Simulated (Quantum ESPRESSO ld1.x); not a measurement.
Am27+, 68 electrons, occupied as [Xe] 4f14. Calculated with ld1.x of Quantum ESPRESSO 7.5: scalar-relativistic Kohn-Sham, LDA (Slater exchange, VWN5 correlation), spin-polarised, spherical densities, point nucleus.

Unscreened Slater integrals over Kohn-Sham orbitals (cm^-1). They are taken over the spin-up orbitals.

\begin{tabular}{lr}
integral & value \\ \hline
F0(5p,5p) & 303400 \\
F2(5p,5p) & 163620 \\
F0(5p,5s) & 316220 \\
G1(5p,5s) & 209860 \\
F0(5p,4f) & 370420 \\
F2(5p,4f) & 121950 \\
G2(5p,4f) & 37238 \\
G4(5p,4f) & 34950 \\
F0(5p,4d) & 368670 \\
F2(5p,4d) & 125140 \\
G1(5p,4d) & 35249 \\
G3(5p,4d) & 36020 \\
F0(5s,5s) & 331820 \\
F0(5s,4f) & 397780 \\
G3(5s,4f) & 46524 \\
F0(5s,4d) & 395710 \\
G2(5s,4d) & 47636 \\
F0(4f,4f) & 610100 \\
F2(4f,4f) & 317790 \\
F4(4f,4f) & 205980 \\
F6(4f,4f) & 150240 \\
F0(4f,4d) & 592990 \\
F2(4f,4d) & 295430 \\
F4(4f,4d) & 191650 \\
G1(4f,4d) & 318880 \\
G3(4f,4d) & 213970 \\
G5(4f,4d) & 155380 \\
F0(4d,4d) & 585660 \\
F2(4d,4d) & 298600 \\
F4(4d,4d) & 201910 \\
\end{tabular}

The run behind this took 0.98 s of wall time on one thread (processor not recorded).
